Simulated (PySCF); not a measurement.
Finite-field polarisability of Pb²⁺ (lead, charge +2)

[Xe] 4f14 5d10 6s2, closed-shell 1S. Calculation: PySCF 2.14, in aug-cc-pVQZ-DK3 (10s9p7d4f2g, 118 functions); scalar relativity by spin-free X2C-1e. Frozen: [Xe] 4f14 5d10. Energy changes in a uniform field (μhartree):

```csv
axis,F (au),HF,MP2,CCSD,CCSD(T)
x,0.0036,-100.956,-99.315,-98.211,-98.211
x,0.0072,-403.856,-397.293,-392.881,-392.881
```

Question: Derive α along x at CCSD(T) from the two fields.

Answer: With ΔE = −αF²/2 − γF⁴/24, α = −(16 ΔE(F) − ΔE(2F))/(6F²) = 15.16 bohr³.

Question: And the mean polarisability at each level?

Answer: HF 15.58, MP2 15.33, CCSD 15.16, CCSD(T) 15.16 bohr³.
